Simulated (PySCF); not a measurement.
Isomers of C5H7ClN2Si. Method: TDDFT CAM-B3LYP/def2-SVPD, vertical, gas phase, core orbitals frozen in the response (PySCF). Geometries: GFN2-xTB; one conformer of each isolated species. Triplets are in the Tamm–Dancoff approximation.

A. `[SiH3]NC1=CN=C(Cl)C=C1`
B. `C=Cc1cc(Cl)n([SiH3])n1`
C. `C=Cc1cnc(Cl)n1[SiH3]`
D. `N#CC(C#N)[C@@H](Cl)C[SiH3]`

Lowest singlet levels (six at most, fewer where fewer were computed) with oscillator strengths:

1. 214 nm (f 0.561); 208 nm (f 0.003); 197 nm (f 0.003); 194 nm (f 0.127); 191 nm (f 0.000); 188 nm (f 0.001); T1 3.57 eV
2. 172 nm (f 0.000); 169 nm (f 0.004); 162 nm (f 0.004); 160 nm (f 0.001); 154 nm (f 0.002); 154 nm (f 0.006); T1 6.38 eV
3. 257 nm (f 0.404); 217 nm (f 0.000); 211 nm (f 0.034); 203 nm (f 0.000); 195 nm (f 0.003); 194 nm (f 0.004); T1 2.99 eV
4. 271 nm (f 0.054); 234 nm (f 0.004); 229 nm (f 0.430); 224 nm (f 0.001); 204 nm (f 0.000); 194 nm (f 0.009); T1 3.54 eV

**Question.** Which spectrum belongs to which structure?

**Answer.** 1 = B, 2 = D, 3 = C, 4 = A.
- A: S1 at 4.57 eV, HOMO→LUMO (94%); Löwdin shares by element: HOMO carbon 26% or more, nitrogen 23% or more, chlorine 13% (atoms not listed hold the other 38%); LUMO carbon 54% or more, nitrogen 20% or more (atoms not listed hold the other 26%); HOMO -7.54 and LUMO 0.03 eV.
- B: S1 at 5.79 eV, HOMO→LUMO (86%), HOMO-1→LUMO (8%); Löwdin shares by element: HOMO carbon 36% or more, nitrogen 31% (atoms not listed hold the other 33%); LUMO carbon 57% or more, nitrogen 18% or more (atoms not listed hold the other 26%); HOMO -8.03 and LUMO 0.37 eV.
- C: S1 at 4.83 eV, HOMO→LUMO (98%); Löwdin shares by element: HOMO carbon 64% or more (atoms not listed hold the other 36%); LUMO carbon 66% or more (atoms not listed hold the other 34%); HOMO -7.41 and LUMO 0.03 eV.
- D: S1 at 7.20 eV, HOMO→LUMO (64%), HOMO→LUMO+2 (10%); Löwdin shares by element: HOMO chlorine 67%, carbon 17% or more, silicon 5%; LUMO carbon 24% or more, chlorine 24%, nitrogen 14% or more (atoms not listed hold the other 38%); HOMO -10.77 and LUMO 0.14 eV.

Run times: 4 timed runs behind this (TDDFT CAM-B3LYP/def2-SVPD; inputs of 16 atoms) needed 2.2 to 2.7 min of wall time each, on one thread of Arm Neoverse N1 or Intel Xeon at 2.5 GHz. The hosts were shared, so the times are rough.
